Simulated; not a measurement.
Results of a calculation; reference values are marked as such.
Dispersion coefficients C6 (hartree bohr^6) between ground-configuration atoms and ions, from the Casimir-Polder integral (3/pi) of alpha_A(iw) alpha_B(iw). Code: a radial shooting solver on a logarithmic mesh with Libxc functionals. Model: scalar-relativistic Kohn-Sham, PBE, spin-polarised, spherical densities, finite nucleus; open shells are filled with parallel spins first (spin-orbit coupling, left out, can overturn this in heavy ions); Fermi nuclear charge, rms radius of each element as measured or else 0.836 A^(1/3) + 0.57 fm. Response by self-consistent Sternheimer equations with the Hartree and adiabatic LDA kernel, the relativistic mass of each level held fixed and spin-orbit coupling left out. For heavy and open-shell atoms this level of theory can miss by tens of per cent.

\begin{tabular}{lrrrrrrrr}
C6 & Th2+ & Rh2+ & Co & C+ & Cs+ & Ti+ & Tb & Tl+ \\ \hline
Th2+ & 188.0 &  &  &  &  &  &  &  \\
Rh2+ & 85.53 & 41.12 &  &  &  &  &  &  \\
Co & 263.2 & 109.2 & 430.7 &  &  &  &  &  \\
C+ & 51.46 & 23.35 & 73.09 & 14.42 &  &  &  &  \\
Cs+ & 161.0 & 75.21 & 216.8 & 44.71 & 141.2 &  &  &  \\
Ti+ & 208.4 & 85.82 & 343.7 & 57.43 & 170.1 & 275.2 &  &  \\
Tb & 571.1 & 223.6 & 996.8 & 155.0 & 450.2 & 806.6 & 2453 &  \\
Tl+ & 172.3 & 79.27 & 239.5 & 47.64 & 149.3 & 188.7 & 508.3 & 159.3 \\
\end{tabular}

Static polarisabilities (bohr^3): Th2+ ([Rn] 5f1 6d1) 36.86, Rh2+ ([Kr] 4d7) 7.721, Co ([Ar] 3d7 4s2) 51.49, C+ ([He] 2s2 2p1) 6.008, Cs+ ([Xe]) 16.27, Ti+ ([Ar] 3d2 4s1) 44.17, Tb ([Xe] 4f9 6s2) 161.0, Tl+ ([Hg]) 19.80. The combination rule 2 Ca Cb / ((alpha_b/alpha_a) Ca + (alpha_a/alpha_b) Cb) gives 236.6 for Co-Tl+, against 239.5 from the integral.

Cost: 8 timed runs behind this needed 0.48 to 4.1 s of wall time each (median 2.3 s), on one thread (processor not recorded).
